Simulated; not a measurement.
Species: Ne2+. Configuration: 1s1 2s2 2p5 (not the ground configuration). All-electron calculation, scalar-relativistic Kohn-Sham, r2SCAN, spin-polarised, spherical densities, finite nucleus; open shells are filled with parallel spins first; meta-GGA in the generalised Kohn-Sham scheme; Fermi nuclear charge, rms radius 3.0055 fm. Program: a radial shooting solver on a logarithmic mesh with Libxc functionals.

Normalised radial functions P(r) = r R(r), r in bohr:

r	1s up	2s up
0.008303	0.4825	0.1284
0.00914	0.5266	0.1401
0.01014	0.5783	0.1538
0.01125	0.6344	0.1687
0.01239	0.6903	0.1835
0.01374	0.7554	0.2007
0.01513	0.8199	0.2177
0.01679	0.8945	0.2374
0.01848	0.9678	0.2567
0.0205	1.0521	0.2787
0.02275	1.1411	0.3019
0.02504	1.2273	0.3243
0.02779	1.3245	0.3493
0.03059	1.4173	0.3730
0.03394	1.5204	0.3990
0.03736	1.6168	0.4229
0.04146	1.7216	0.4482
0.046	1.8249	0.4725
0.05063	1.9173	0.4932
0.05618	2.0121	0.5129
0.06185	2.0924	0.5279
0.06862	2.1692	0.5394
0.07554	2.2280	0.5445
0.08382	2.2756	0.5430
0.093	2.3034	0.5324
0.1024	2.3090	0.5133
0.1136	2.2908	0.4811
0.125	2.2500	0.4395
0.1387	2.1785	0.3804
0.1527	2.0873	0.3122
0.1695	1.9622	0.2231
0.188	1.8121	0.1183
0.207	1.6546	0.0081
0.2297	1.4684	-0.1242
0.2528	1.2877	-0.2560
0.2805	1.0896	-0.4055
0.3088	0.9107	-0.5454
0.3426	0.7282	-0.6936
0.3802	0.5635	-0.8323
0.4185	0.4307	-0.9463
0.4643	0.3096	-1.0487
0.5111	0.2194	-1.1189
0.5672	0.1440	-1.1648
0.6243	0.0931	-1.1771
0.6927	0.0548	-1.1574
0.7686	0.0302	-1.1048
0.8461	0.0164	-1.0305
0.9388	0.0078	-0.9275
1.033	0.0037	-0.8177
1.147	0.0015	-0.6903
1.262	0.0006	-0.5716
1.401	0.0002	-0.4486
1.554	0.0001	-0.3373
1.711	0.0000	-0.2487
1.898	0.0000	-0.1701
2.089	0.0000	-0.1139
2.318	0.0000	-0.0696
2.552	0.0000	-0.0416
2.832	0.0000	-0.0222

1s up: eigenvalue -985.54 eV, 0 radial nodes, <r> = 0.152 bohr, 90 % of the charge inside 0.271 bohr. 2s up: eigenvalue -88.282 eV, 1 radial node at r = 0.208 bohr, <r> = 0.777 bohr, 90 % of the charge inside 1.23 bohr.

Empty levels of this run are not shown, since the potential may be unsettled where no density lies.

Run time: the calculation behind this took 0.52 s (wall time) on one thread of Arm Neoverse V2. The host was shared, so the time is rough.
